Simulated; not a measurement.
A set of 12 reactions (ligand exchange), with CCSD(T)/CBS values in kJ/mol:

```json
{"reaction": "`[OH][InH][ZnH]` + CH₃NH₂ → `C[NH][ZnH]` + `[OH][InH2]`", "ΔE": "59.5"}
{"reaction": "`N[SiH2][SiH3]` + `[CH3][AlH][SH]` → `[CH3][AlH][S][SiH3]` + `N[SiH3]`", "ΔE": "-64.8"}
{"reaction": "`BBCCCl` + `C[SiH](F)P` → `BP[SiH](C)F` + `BCCCl`", "ΔE": "-51.8"}
{"reaction": "`O[SiH](F)[SiH](Cl)Cl` + HCl → `Cl[SiH](Cl)Cl` + `O[SiH2]F`", "ΔE": "-109.6"}
{"reaction": "`S[SiH2]CCl` + CH₃NH₂ → `CN[SiH2]CCl` + H₂S", "ΔE": "6.5"}
{"reaction": "`C[O][Sc]([Cl])[O][SiH3]` + `N=CF` → `F/C=N/[SiH3]` + `C[O][Sc]([OH])[Cl]`", "ΔE": "66.0"}
{"reaction": "`[OH][InH][ZnH]` + CH₃SH → `C[S][ZnH]` + `[OH][InH2]`", "ΔE": "-13.7"}
{"reaction": "`[GeH3][Te][GeH3]` + `OCBCl` → `ClBC[O][GeH3]` + `[GeH3][TeH]`", "ΔE": "58.8"}
{"reaction": "`C[O][GeH2][CH3]` + H₂Se → `[CH3][GeH2][SeH]` + CH₃OH", "ΔE": "-31.5"}
{"reaction": "`B/C(N)=[CH]/[SnH3]` + `N[AsH2]` → `B[AsH]N` + `N/C=[CH]/[SnH3]`", "ΔE": "3.9"}
{"reaction": "`[AlH2][B]([SiH3])O[SiH3]` + `[CH2]1[NH][AlH]1` → `[AlH2][N]1[CH2][AlH]1` + `[SiH3]BO[SiH3]`", "ΔE": "-142.1"}
{"reaction": "`BOC[SiH2]Br` + `OC[AsH2]` → `B[AsH]CO` + `OC[SiH2]Br`", "ΔE": "120.0"}
```

Gas-phase electronic energies from the program, PBE0-D4/def2-TZVP geometries. CCSD(T)/CBS adds triple-zeta CCSD(T) − MP2 to the extrapolated MP2 energy (def2 sets, frozen cores). This one scheme is used for every species. Double bonds are as drawn, so ΔE can hold a change between cis and trans. DFT in def2-TZVPP. B3LYP here is the variant with VWN-RPA as its local correlation; programs differ in this. Elements past krypton have def2 core potentials. For As, Br, Ge, In, Sc, Se, Sn, Te outer-core shells are correlated without core-valence functions, which leaves a few kJ/mol of doubt a bond. Scalar relativity is left out up to krypton. One conformer a species, not always the lowest.

Question: Give the mean, mean absolute and largest difference (level minus CCSD(T)/CBS, kJ/mol) for: B3LYP-D4, ωB97X-V, r2SCAN, B3LYP, HF/def2-TZVPP, MP2/def2-TZVPP, SCS-MP2/def2-TZVPP, CCSD/def2-TZVPP, CCSD(T)/def2-TZVPP, HF/def2-QZVPP, SCS-MP2/def2-QZVPP, HF/CBS(def2), MP2/CBS(def2), CCSD/CBS(def2). (Best estimate.)

Answer: the program gave:
| level | mean | mean absolute | largest |
| --- | --- | --- | --- |
| B3LYP-D4 | 2.2 | 4.5 | 10.4 |
| ωB97X-V | -0.2 | 4.0 | -8.0 |
| r2SCAN | 0.1 | 3.5 | -5.9 |
| B3LYP | 2.2 | 5.3 | 10.0 |
| HF/def2-TZVPP | -1.8 | 9.9 | -27.4 |
| MP2/def2-TZVPP | -4.8 | 5.0 | -14.2 |
| SCS-MP2/def2-TZVPP | -3.6 | 5.7 | -16.2 |
| CCSD/def2-TZVPP | -0.7 | 3.5 | -10.6 |
| CCSD(T)/def2-TZVPP | -0.8 | 2.7 | -9.1 |
| HF/def2-QZVPP | -2.0 | 10.2 | -28.3 |
| SCS-MP2/def2-QZVPP | -3.3 | 5.0 | -15.0 |
| HF/CBS(def2) | -2.0 | 10.2 | -28.5 |
| MP2/CBS(def2) | -4.0 | 5.6 | -11.5 |
| CCSD/CBS(def2) | 0.2 | 1.7 | 3.3 |

The largest T1 diagnostic in the set is 0.017, for `[OH][InH][ZnH]` (customary mark 0.02).

CCSD(T)/CBS is a level of theory with its own doubt, and the functionals carry their triple-zeta basis error, so these figures describe this set and don't rank the functionals.

Wall-clock times of runs on species here (2 to 13 atoms): PBE0-D4/def2-TZVPP single point (45 runs), 0.2 to 13 s each on 2 to 4 threads, plus one NVIDIA H100 GPU for 2 of the runs; B3LYP-D4/def2-TZVPP single point (45 runs), 0.25 to 13 s each on 2 to 4 threads, plus one NVIDIA H100 GPU for 2 of the runs; CCSD(T)/def2-QZVPP single point (11 runs), 0.95 s to 5.7 min each on 2 to 4 threads, plus one NVIDIA H100 GPU for 4 of the runs; MP2/def2-QZVPP single point (31 runs), 4.9 to 32 s each on 2 to 4 threads, plus one NVIDIA H100 GPU for 2 of the runs; CCSD(T)/def2-TZVPP single point (42 runs), 0.25 s to 9.7 min each on 2 to 4 threads, plus one NVIDIA H100 GPU for 3 of the runs; PBE0-D4/def2-TZVP vibrational analysis (36 runs), 1.5 s to 3.1 min each on 2 to 4 threads, plus one NVIDIA H100 GPU for one of the runs. They ran on various AMD EPYC, Arm Neoverse and Intel Xeon processors (where recorded). Some hosts and some GPUs were shared, and the program was a development build.
